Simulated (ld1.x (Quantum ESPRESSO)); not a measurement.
# Ranking TM semilocal potentials for radon (Rn)

All share these settings but for the change named:

* Element: radon
* Generator: ld1.x (Quantum ESPRESSO) 7.5
* Type: norm-conserving Troullier–Martins (semilocal form)
* Functional: LDA (PZ)
* Relativity: scalar-relativistic
* Frozen core: [Xe] 4f14
* Valence charge: 18
* Reference configuration: 5d10 6s2 6p6
* Partial waves: 6s (bound): rc 1.50 bohr; 5d (bound): rc 1.55 bohr; 6p (bound): rc 1.95 bohr
* Local potential: the p channel
* Core correction: none

Cutoff: the first of the cutoffs (Ry, on a coarse ladder) from which the occupation-weighted sum of valence levels, in a spherical-Bessel basis at the reference potential, stays within 10 and 1 mRy of its value at 400 Ry; the density cutoff is not measured.

The base gives 70 Ry.

Of 9 variants that were run, those that failed, showed a ghost or another fault, or gave nearly equal values are left out.

A variant can come out equal or close to the base.

Task: Rank these variants from softest to hardest (loose cutoff).
A. all radii scaled by about 1.40 (s 2.10, p 2.72, d 2.16 bohr)
B. all radii scaled by about 0.88 (s 1.32, p 1.72, d 1.36 bohr)
C. all radii scaled by about 1.17 (s 1.76, p 2.28, d 1.82 bohr)

Result: A (55 Ry), C (70 Ry), B (120 Ry).

Run times: 4 timed runs behind this needed 2 to 2.1 s of wall time each, on one thread (processor not recorded).
